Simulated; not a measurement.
Input for the program: U-r2SCAN/def2-TZVPP on H5InO2 (SMILES O.[OH][InH2]), a point of a bond scan (R = 1.923 Å). Elements past Kr take the def2 small-core potentials; no spin–orbit coupling.

Input:
```yaml
crystal:
  periodic: [false, false, false]
  atoms:
    - {symbol: In, position_ang: [0.42006639, -0.21888565, -0.13916988]}
    - {symbol: H, position_ang: [0.74273881, -1.68269452, 0.69630060]}
    - {symbol: H, position_ang: [1.37729495, 0.96604287, -0.92664450]}
    - {symbol: O, position_ang: [-1.56394643, -0.04575380, -0.71796469]}
    - {symbol: H, position_ang: [-2.58198171, -1.67661964, -0.68534491]}
    - {symbol: O, position_ang: [-0.75308330, 1.19359115, 1.41674237]}
    - {symbol: H, position_ang: [-1.48613523, 0.97470990, 0.78551199]}
    - {symbol: H, position_ang: [-0.60795005, 2.14582664, 1.37558918]}
basis:
  gaussian:
    orbitals: def2-TZVPP
hamiltonian:
  xc: {name: r2SCAN}
magnetization: {spin_polarized: true, initial_magnetization: 0}
```

Program output:

```
WARN dft: RAYON_NUM_THREADS=1 ignored (pool sized by the plan → 1); use --threads N
Functional definition: r2SCAN
integrals: 0.08 GiB planned
985 factors; their error is unknown
mean field: 0.82 GiB planned
mean field evaluation 1: about -9330.5640 eV, gradient 6.4e1 eV
mean field evaluation 2: about -9173.3434 eV, gradient 1.4e2 eV
mean field evaluation 4: about -9341.1293 eV, gradient 2.9e1 eV
mean field evaluation 8: about -9347.0548 eV, gradient 1.7e0 eV
mean field evaluation 16: about -9347.0614 eV, gradient 4.7e-2 eV
mean field evaluation 32: about -9347.4053 eV, gradient 1.2e-3 eV
mean field evaluation 64: about -9342.3230 eV, gradient 1.4e1 eV
mean field -9347.40532184 eV, -343.5108096787 hartree, gradient 2.7e-5 eV, S^2 0.568062; 5 other end points of the search recorded, 0 dependent functions left out
reference -9347.40534366 eV, -343.5108104805 hartree; 21, 21 occupied and 161, 161 virtual orbitals, 985 factors
Total energy: -9347.40534366 eV, -343.5108104805 hartree
```

The calculation finished and met its thresholds. Its determinant has ⟨S²⟩ = 0.57, a mixture of spin states.

Cost: about 21 core-seconds (a rough figure).
